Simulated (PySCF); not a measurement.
Order these species by their calculated properties.

Each SMILES stands for a single optimised conformer of the isolated species, non-relativistic unless stated. Electronic properties by PySCF.

The conformers computed, where there is a choice (atom-mapped SMILES and torsion angles):
- `[CH2:1]/[CH:2]=[CH:3]\[NH:4][C:5]([CH3:6])=[O:7]`: C2–C3–N4–C5 180°, C3–N4–C5–C6 180°
- `[O:1]=[S:2](=[O:3])([OH:4])[C@@H:5]1[CH:6][CH2:7]1`: O1–S2–C5–C6 23°, H–O4–S2–O1 -131°

The conformers of `[NH][C@H]1CCC(=O)C1` [doublet state] and `CN1C[CH]CC1=O` [doublet state] aren't listed.

Problem. Rank by isotropic g value, lowest first (unrestricted B3LYP/pcH-1, mean-field spin–orbit at GFN2-xTB geometries).
A. `CN1C[CH]CC1=O` [radical]
B. `[CH]1C=NCOCC1` [radical]
C. `[CH2]C(F)=C(F)F` [radical]
D. `[CH2]/C=C\NC(C)=O` [radical]
E. `[CH]1CCC=NCO1` [radical]
F. `C1[C@@H]([NH])CCC1=O` [radical]

Solution. A (2.00263), D (2.00279), E (2.00313), C (2.00333), B (2.00350), F (2.00426).

Problem. By how much do the two ends of that ranking differ?

Solution. By 0.00163, between `[NH][C@H]1CCC(=O)C1` [doublet state] and `CN1C[CH]CC1=O` [doublet state].

Problem. Rank by smallest rotational constant, highest first (GFN2-xTB).
A. `O=S(=O)(O)[C@@H]1[CH]C1` [radical]
B. `N1=C[CH]CCOC1` [radical]
C. `[CH2]C(F)=C(F)F` [radical]
D. `C(/[CH2])=C/NC(=O)C` [radical]

Solution. C (2.045 GHz), B (1.929 GHz), A (1.862 GHz), D (1.168 GHz).

Timing: 7 timed runs behind this (inputs of 8 to 15 atoms) took 19 to 78 s of wall time each (median 51 s), on one thread of various Arm Neoverse and Intel Xeon processors. The hosts were shared with other jobs.
